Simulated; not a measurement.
Cf62+, 36 electrons, occupied as [Ar] 3d10 4s2 4p5.5 4d0.5 (fractional occupations, a model configuration).

Method: scalar-relativistic Kohn-Sham, PBEsol, spin-polarised, spherical densities, finite nucleus; open shells are filled with parallel spins first (spin-orbit coupling, left out, can overturn this in heavy ions); Fermi nuclear charge, rms radius 5.84 fm (estimated from 0.836 A^(1/3) + 0.57 fm); computed with a radial shooting solver on a logarithmic mesh with Libxc functionals.

Energy parts (Ry):
| part | energy |
|---|---|
| total | -59377.0337 |
| kinetic | 73039.6890 |
| electron-nucleus | -141655.7575 |
| Hartree | 9978.3764 |
| exchange-correlation | -739.3415 |

Orbitals (lengths in bohr, moments of r in powers of bohr; r(90%) holds 90 % of the orbital's charge):
orbital  occ.  eigenvalue (Ry)      <r>  r(90%)
1s up       1        -10230.02  0.01240  0.0231
1s down     1        -10229.96  0.01240  0.0231
2s up       1        -2181.709  0.05195  0.0814
2s down     1        -2181.608  0.05195  0.0814
2p up       3        -1822.091  0.04929  0.0807
2p down     3        -1821.984  0.04928  0.0807
3s up       1        -753.9170   0.1326   0.195
3s down     1        -753.8295   0.1326   0.195
3p up       3        -654.4019   0.1375   0.205
3p down     3        -654.3041   0.1374   0.205
3d up       5        -579.2028   0.1248   0.192
3d down     5        -579.0924   0.1248   0.192
4s up       1        -360.8794   0.2644   0.374
4s down     1        -360.4934   0.2644   0.374
4p up       3        -324.0800   0.2787   0.397
4p down   2.5        -323.6948   0.2787   0.398
4d up     0.5        -294.1256   0.2756   0.400
4d down     0        -293.7511   0.2757   0.400
4f up       0        -269.6876   0.2509   0.368
4f down     0        -269.3818   0.2508   0.368
5s up       0        -210.5297   0.4465   0.619
5s down     0        -210.3514   0.4468   0.620
5p up       0        -193.4456   0.4704   0.655
5p down     0        -193.2823   0.4706   0.655
5d up       0        -179.1305   0.4764   0.671
5d down     0        -178.9769   0.4766   0.672

The highest occupied level is 4d up at -4001.8 eV. Spin moment in Bohr magnetons: 1. The spin density at the nucleus is -78.72 e/bohr^3 (1s -45.14, 2s -14.60, 3s 4.03, 4s -23.01). The electron density at the nucleus is 1.148e+07 e/bohr^3 (large components only). Summed over all electrons, <r^2> = 1.063 bohr^2, which gives a Langevin (diamagnetic) susceptibility term of -0.842 x 10^-6 cm^3/mol. The density falls to 0.001 e/bohr^3 at r = 0.74 bohr.

The run behind this needed 0.28 s on one thread (processor not recorded).
